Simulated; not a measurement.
Consider the redistribution: `[F][Zn][BH][SiH3]` + `FC[SiH2][SiH3]` → `[SiH3]B[SiH2][SiH3]` + `F[CH2][Zn][F]`.

Program: an electronic-structure code. Geometries: PBE0-D4/def2-TZVP. ΔE: electronic, gas phase. CCSD(T)/CBS adds triple-zeta CCSD(T) − MP2 to the extrapolated MP2 energy (def2 sets, frozen cores). Functionals use def2-TZVPP. B3LYP here is the variant with VWN-RPA as its local correlation; programs differ in this. Scalar relativity is left out up to krypton. One conformer a species, not always the lowest.

(1) Is it downhill or uphill in electronic energy at CCSD(T)/CBS, and by how much? (An estimate is asked.)

(2) What do these levels give: PBE0-D4, B3LYP, SCS-MP2/def2-TZVPP, CCSD/def2-TZVPP, HF/def2-QZVPP, SCS-MP2/def2-QZVPP? (An estimate is asked.)

Largest T1 diagnostic among the species: 0.016.

## Answers

(1) The calculation gave: Uphill: ΔE = +0.16 eV.

(2) The program gave: PBE0-D4 0.11, B3LYP 0.19, SCS-MP2/def2-TZVPP 0.19, CCSD/def2-TZVPP 0.18, HF/def2-QZVPP 0.30, SCS-MP2/def2-QZVPP 0.19 eV.

In def2-TZVPP, CCSD(T) changes the Hartree–Fock value by −0.15 eV (the triples alone add −0.03 eV) and MP2 by −0.15 eV. From PBE to PBE0 (25 % exact exchange), in def2-TZVPP and without D4, ΔE moves by +0.04 eV.

Wall times of runs on species here (6 to 13 atoms): PBE0-D4/def2-TZVPP single point (4 runs), 1.9 to 4.1 s each; PBE0-D4/def2-TZVP vibrational analysis (2 runs), 56 s to 2.4 min each. They ran on 2 to 4 threads of various Arm Neoverse processors. The hosts were shared with other jobs. The program was a development build.
